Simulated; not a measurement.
Lr2+, 101 electrons, occupied as [Rn] 5f14 7s1. Calculated with a radial shooting solver on a logarithmic mesh with Libxc functionals: scalar-relativistic Kohn-Sham, PBE, spin-unpolarised, spherical densities, finite nucleus; Fermi nuclear charge, rms radius 5.95 fm (estimated from 0.836 A^(1/3) + 0.57 fm).

Unscreened Slater integrals over Kohn-Sham orbitals (hartree).

integral      value
F0(7s,7s)   0.30101
F0(7s,5f)   0.38073
G3(7s,5f)  0.020414
F0(7s,6p)   0.36467
G1(7s,6p)  0.042934
F0(7s,6s)   0.37494
G0(7s,6s)  0.015574
F0(5f,5f)   0.92530
F2(5f,5f)   0.45795
F4(5f,5f)   0.29927
F6(5f,5f)   0.21995
F0(5f,6p)   0.69460
F2(5f,6p)   0.29254
G2(5f,6p)   0.17789
G4(5f,6p)   0.13270
F0(5f,6s)   0.82261
G3(5f,6s)   0.24451
F0(6p,6p)   0.60274
F2(6p,6p)   0.32919
F0(6p,6s)   0.66646
G1(6p,6s)   0.39936
F0(6s,6s)   0.76698

Run time: the calculation behind this took 0.2 s on one thread (processor not recorded).
